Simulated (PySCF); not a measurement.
A survey of $^{17}$O NMR shifts

One computed conformer, no solvent model, no relativistic terms, one averaged value for each set of equivalent atoms. GIAO PBE0/pcSseg-1 shieldings; GFN2-xTB structure; PySCF 2.14.0 with density-fitted response routines.

Shieldings were converted by a linear fit to measured shifts: $^{17}$O (scatter 10.7 ppm rms, 12.2 ppm with the 3 outliers that the fit left out vs liquid water, solution or neat liquid). Occasional misses reach two or three times the rms, and more in compound classes unlike the fitted ones.

(1) Give the $^{17}$O shifts of `CC(=O)C#C[SiH2]P`, `C=C[SiH2][Si@@H](P)C#CC(C)=O`, `CO[SiH2]OC[SiH2]S`, `P[SiH2]Cc1ccco1`.

(2) Order these by $^{17}$O shift, lowest first.
A. Cc1ccoc1[SiH2]P
B. C#C[C@@H]1CCO[Si@H]1P
C. CC(=O)C#C[Si@@H](C)P
D. C#C[Si@@H](P)O/C=C/C
E. O=C[Si]1(P)CC=CC1

Results:

(1) 
```json
{"compound": "CC(=O)C#C[SiH2]P", "environment": "ketone oxygen", "δ (ppm)": "610.1"}
{"compound": "C=C[SiH2][Si@@H](P)C#CC(C)=O", "environment": "ketone oxygen", "δ (ppm)": "608.2"}
{"compound": "[CH3:1][O:2][SiH2:3][O:4][CH2:5][SiH2:6][SH:7]", "environment": "O4: oxygen bonded to C, Si", "δ (ppm)": "-31.9"}
{"compound": "[CH3:1][O:2][SiH2:3][O:4][CH2:5][SiH2:6][SH:7]", "environment": "O2: oxygen bonded to C, Si", "δ (ppm)": "-32.0"}
{"compound": "P[SiH2]Cc1ccco1", "environment": "aromatic ring oxygen", "δ (ppm)": "241.4"}
```

(2) B (2.5 ppm, oxygen bonded to C, Si, in a 5-membered ring), D (60.3 ppm, oxygen bonded to C, Si), A (252.7 ppm, aromatic ring oxygen), C (605.7 ppm, ketone oxygen), E (787.5 ppm, carbonyl oxygen).

Time and hardware: 9 timed runs behind this (PBE0/pcSseg-1 NMR shielding; inputs of 14 to 21 atoms) took 40 s to 1.9 min of wall time each (median 77 s), on one thread of Arm Neoverse N1 or Arm Neoverse V2. The hosts were shared, so the times are rough.
